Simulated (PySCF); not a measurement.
# Electronic absorption of C7H8F2

Compound: C7H8F2.
Z-matrix (Å and degrees, GFN2-xTB geometry), rows numbered from 1:
```
C 
C   1  1.3183
C   2  1.5045  1  123.75
F   3  1.3848  2  109.80  1   141.21
C   3  1.4911  2  109.51  1   -98.65
C   5  1.3342  3  136.21  2   -99.18
C   6  1.5062  5   94.68  3   176.99
C   5  1.5097  3  130.31  2    80.14
F   8  1.3721  5  116.30  3   -60.91
H   1  1.0758  2  121.63  3   177.45
H   1  1.0774  2  121.94  3    -1.68
H   2  1.0805  1  122.12  3  -177.82
H   3  1.0989  2  111.19  1    23.59
H   6  1.0729  5  133.75  3    -4.61
H   7  1.0886  6  116.65  5   118.85
H   7  1.0882  6  114.67  5  -110.69
H   8  1.0942  5  116.03  3    65.79
```

Level of theory: TDDFT wB97X-D/def2-SVPD, vertical, gas phase, core orbitals frozen in the response in PySCF 2.14.0, density-fitted response routines.

Q: What does the calculation give for the low-lying excited states?

A: 

```csv
state,E (eV),E (hartree),f,"main configurations (H = HOMO, L = LUMO)"
S1,6.58,0.2417,0.408,H→L (92%)
S2,6.87,0.2525,0.0082,"H-1→L (73%), H-2→L (15%)"
S3,7.37,0.2708,0.061,"H-2→L (53%), H-1→L (15%), H-3→L (14%)"
S4,7.47,0.2744,0.012,"H→L+1 (62%), H-3→L (17%)"
S5,7.65,0.2813,0.033,"H-3→L (45%), H→L+1 (23%)"
S6,7.82,0.2875,0.0011,H→L+2 (70%)
S7,7.99,0.2935,0.133,H-1→L+1 (69%)
S8,8.17,0.3001,0.037,"H→L+4 (20%), H-1→L+4 (15%), H→L+3 (12%)"
```

Triplets, Tamm–Dancoff:

```
state  E (eV)  λ (nm)  main configurations (H = HOMO, L = LUMO)
   T1    4.31   287.7                  H→L (74%), H-1→L+1 (10%)
   T2    4.58   270.4   H-1→L (48%), H→L+1 (25%), H-1→L+1 (14%)
   T3    6.69   185.4   H-2→L (52%), H-1→L (16%), H-1→L+1 (10%)
```

The lowest singlet lies at 6.58 eV (189 nm, vacuum ultraviolet) and is strong; its leading configuration is HOMO→LUMO (92%). The lowest level is also the most intense of those listed (f = 0.408). Löwdin shares by element: HOMO carbon 74% or more (atoms not listed hold the other 26%); LUMO carbon 69% or more (atoms not listed hold the other 31%). The listed states span 1.59 eV, and the widest gap between neighbours is 0.50 eV (S2 to S3). The oscillator strengths of these states sum to 0.693; summed over the whole spectrum of an exact calculation they would give the number of electrons, 68 (Thomas–Reiche–Kuhn). Orbital energies (eV): HOMO-3 -11.24, HOMO-2 -10.99, HOMO-1 -9.95, HOMO -9.40, LUMO 1.16, LUMO+1 2.16, LUMO+2 2.55. The window holds the lowest 8 singlets.

The run took 2.4 min of wall time (grids of density and orbitals included) on Arm Neoverse N1, one thread, no GPU, shared host with 64 logical CPUs at a one-minute load of 63, and the process peaked at 1.1 GiB of memory.

One conformer stands for the species.
